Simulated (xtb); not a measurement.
xtb input (GFN2-xTB):

```bash
xtb mol.xyz --gfn 2 --sp --chrg 1 --uhf 1
```
mol.xyz:
```
4

Se    -0.90749070    -0.00375848     0.70316520
Se     0.90749070     0.00375848    -0.70316520
H     -1.85026188    -0.03139265    -0.43895857
H      1.85026188     0.03139265     0.43895857
```

Output:

```
           -------------------------------------------------
          |                Calculation Setup                |
           -------------------------------------------------

           -------------------------------------------------
          |                 G F N 2 - x T B                 |
           -------------------------------------------------

        Reference                      10.1021/acs.jctc.8b01176
      * Hamiltonian:
        H0-scaling (s, p, d)           1.850000    2.230000    2.230000
        zeta-weighting                 0.500000
      * Dispersion:
        s8                             2.700000
        a1                             0.520000
        a2                             5.000000
        s9                             5.000000
      * Repulsion:
        kExp                           1.500000    1.000000
        rExp                           1.000000
      * Coulomb:
        alpha                          2.000000
        third order                    shell-resolved
        anisotropic                    true
        a3                             3.000000
        a5                             4.000000
        cn-shift                       1.200000
        cn-exp                         4.000000
        max-rad                        5.000000

          ...................................................
          :                      SETUP                      :
          :.................................................:
          :  # basis functions                  22          :
          :  # atomic orbitals                  20          :
          :  # shells                            8          :
          :  # electrons                        13          :
          :  max. iterations                   250          :
          :  Hamiltonian                  GFN2-xTB          :
          :  restarted?                      false          :
          :  GBSA solvation                  false          :
          :  PC potential                    false          :
          :  electronic temp.          300.0000000     K    :
          :  accuracy                    1.0000000          :
          :  -> integral cutoff          0.2500000E+02      :
          :  -> integral neglect         0.1000000E-07      :
          :  -> SCF convergence          0.1000000E-05 Eh   :
          :  -> wf. convergence          0.1000000E-03 e    :
          :  Broyden damping             0.4000000          :
          :  net charge                          1          :
          :  unpaired electrons                  1          :
          ...................................................

 iter      E             dE          RMSdq      gap      omega  full diag
   1     -6.9131309 -0.691313E+01  0.404E+00    3.00       0.0  T
   2     -6.9134796 -0.348665E-03  0.203E+00    3.00       1.0  T
   3     -6.9135702 -0.906902E-04  0.324E-01    3.00       1.0  T
   4     -6.9135727 -0.243921E-05  0.533E-02    3.00       1.0  T
   5     -6.9135732 -0.529698E-06  0.241E-02    3.00       2.1  T
   6     -6.9135733 -0.610569E-07  0.824E-03    3.00       6.1  T
   7     -6.9135733 -0.827765E-08  0.246E-03    3.00      20.3  T
   8     -6.9135733 -0.809198E-09  0.162E-04    3.00     309.3  T
   9     -6.9135733 -0.201350E-11  0.641E-05    3.00     779.7  T

   *** convergence criteria satisfied after 9 iterations ***

         #    Occupation            Energy/Eh            Energy/eV
      -------------------------------------------------------------
         1        2.0000           -0.9759277             -26.5563
         2        2.0000           -0.9522520             -25.9121
         3        2.0000           -0.7111818             -19.3522
         4        2.0000           -0.6914186             -18.8145
         5        2.0000           -0.6674071             -18.1611
         6        2.0000           -0.6436720             -17.5152
         7        1.0000           -0.5892263             -16.0337 (HOMO)
         8                         -0.4788942             -13.0314 (LUMO)
         9                         -0.4114971             -11.1974
        10                         -0.3700406             -10.0693
        11                         -0.2324668              -6.3257
        12                         -0.1961048              -5.3363
       ...                                ...                  ...
        20                          0.8051965              21.9105
      -------------------------------------------------------------
                  HL-Gap            0.1103320 Eh            3.0023 eV
             Fermi-level           -0.5752547 Eh          -15.6535 eV

 SCC (total)                   0 d,  0 h,  0 min,  0.003 sec
 SCC setup                      ...        0 min,  0.000 sec (  4.558%)
 Dispersion                     ...        0 min,  0.000 sec (  1.783%)
 classical contributions        ...        0 min,  0.000 sec (  0.916%)
 integral evaluation            ...        0 min,  0.000 sec ( 16.488%)
 iterations                     ...        0 min,  0.001 sec ( 52.233%)
 molecular gradient             ...        0 min,  0.001 sec ( 19.027%)
 printout                       ...        0 min,  0.000 sec (  4.576%)

         :::::::::::::::::::::::::::::::::::::::::::::::::::::
         ::                     SUMMARY                     ::
         :::::::::::::::::::::::::::::::::::::::::::::::::::::
         :: total energy              -6.901469950532 Eh    ::
         :: gradient norm              0.021285057161 Eh/a0 ::
         :: HOMO-LUMO gap              3.002287562408 eV    ::
         ::.................................................::
         :: SCC energy                -6.913573274497 Eh    ::
         :: -> isotropic ES            0.113861420624 Eh    ::
         :: -> anisotropic ES         -0.000822066364 Eh    ::
         :: -> anisotropic XC          0.001287654531 Eh    ::
         :: -> dispersion             -0.001699427528 Eh    ::
         :: repulsion energy           0.012103323965 Eh    ::
         :: add. restraining           0.000000000000 Eh    ::
         :: total charge               1.000000000000 e     ::
         :::::::::::::::::::::::::::::::::::::::::::::::::::::

           -------------------------------------------------
          |                Property Printout                |
           -------------------------------------------------

    * Orbital Energies and Occupations

         #    Occupation            Energy/Eh            Energy/eV
      -------------------------------------------------------------
         1        2.0000           -0.9759277             -26.5563
         2        2.0000           -0.9522520             -25.9121
         3        2.0000           -0.7111818             -19.3522
         4        2.0000           -0.6914186             -18.8145
         5        2.0000           -0.6674071             -18.1611
         6        2.0000           -0.6436720             -17.5152
         7        1.0000           -0.5892263             -16.0337 (HOMO)
         8                         -0.4788942             -13.0314 (LUMO)
         9                         -0.4114971             -11.1974
        10                         -0.3700406             -10.0693
        11                         -0.2324668              -6.3257
        12                         -0.1961048              -5.3363
        13                         -0.1899369              -5.1684
        14                         -0.1794545              -4.8832
        15                         -0.1234808              -3.3601
        16                         -0.0156199              -0.4250
        17                         -0.0078759              -0.2143
Note: The following floating-point exceptions are signalling: IEEE_DENORMAL
normal termination of xtb
        18                          0.2046926               5.5700
       ...                                ...                  ...
        20                          0.8051965              21.9105
      -------------------------------------------------------------
                  HL-Gap            0.1103320 Eh            3.0023 eV
             Fermi-level           -0.5752547 Eh          -15.6535 eV

     #   Z          covCN         q      C6AA      α(0)
     1  34 Se       1.891     0.324   225.159    26.147
     2  34 Se       1.891     0.324   225.159    26.147
     3   1 H        0.921     0.176     1.231     1.735
     4   1 H        0.921     0.176     1.231     1.735

 Mol. C6AA /au·bohr⁶  :       1038.230661
 Mol. C8AA /au·bohr⁸  :      68032.650284
 Mol. α(0) /au        :         55.764023

Wiberg/Mayer (AO) data.
largest (>0.10) Wiberg bond orders for each atom

 ---------------------------------------------------------------------------
     #   Z sym  total        # sym  WBO       # sym  WBO       # sym  WBO
 ---------------------------------------------------------------------------
     1  34 Se   2.648 --     2 Se   1.684     3 H    0.938
     2  34 Se   2.648 --     1 Se   1.684     4 H    0.938
     3   1 H    0.969 --     1 Se   0.938
     4   1 H    0.969 --     2 Se   0.938
 ---------------------------------------------------------------------------

Topologies differ in total number of bonds
Writing topology from bond orders to xtbtopo.mol

molecular dipole:
                 x           y           z       tot (Debye)
 q only:       -0.000      -0.000       0.000
   full:       -0.000      -0.000       0.000       0.000
molecular quadrupole (traceless):
                xx          xy          yy          xz          yz          zz
 q only:        5.509       0.121      -3.794      -0.688       0.017      -1.715
  q+dip:        5.689       0.143      -4.200       0.351       0.039      -1.489
   full:        6.282       0.155      -4.324       0.507       0.037      -1.958

           -------------------------------------------------
          | TOTAL ENERGY               -6.901469950532 Eh   |
          | GRADIENT NORM               0.021285057161 Eh/α |
          | HOMO-LUMO GAP               3.002287562408 eV   |
           -------------------------------------------------

------------------------------------------------------------------------
------------------------------------------------------------------------
 total:
 SCF:
```
